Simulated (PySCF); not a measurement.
## C₆ coefficients of unlike pairs at TPSSh

Calculated with PySCF 2.14 from the dipole response of each species, C₆(A,B) = (3/π) ∫ α_A(iu) α_B(iu) du, in atomic units, from isotropic polarisabilities. For ions this is the dispersion term alone; charge-induced terms of lower order in 1/R come first.

| species | configuration | basis | relativity | α (bohr³) | C₆ (like pair) |
| --- | --- | --- | --- | --- | --- |
| At | [Xe] 4f14 5d10 6s2 6p5 (2P) | aug-cc-pVQZ-PP with one added diffuse shell each of s, p, d, f, g type with ECP60MDF (8s8p6d4f3g) | core potential | 40.73 | 505.2 |
| Se | [Ar] 3d10 4s2 4p4 (3P) | aug-cc-pVQZ-DK (8s7p5d3f2g) | spin-free X2C | 26.64 | 222.6 |
| Ba⁺ | [Xe] 6s1 (2S) | def2-QZVPPD with the def2 core potential (46 electrons) (7s5p3d2f1g) | core potential | 162.0 | 1901 |

(1) Estimate C₆ for Ba⁺ with At.

No spin-orbit coupling is included.

The other pairs:

| pair | C₆ |
| --- | --- |
| Ba⁺, Se | 544.7 |
| Se, At | 335.2 |

## Answers

(1) The integral gives 825.1. The combination rule 2 C_A C_B / (C_A α_B/α_A + C_B α_A/α_B) gives 772.4 and the geometric mean 980.1.
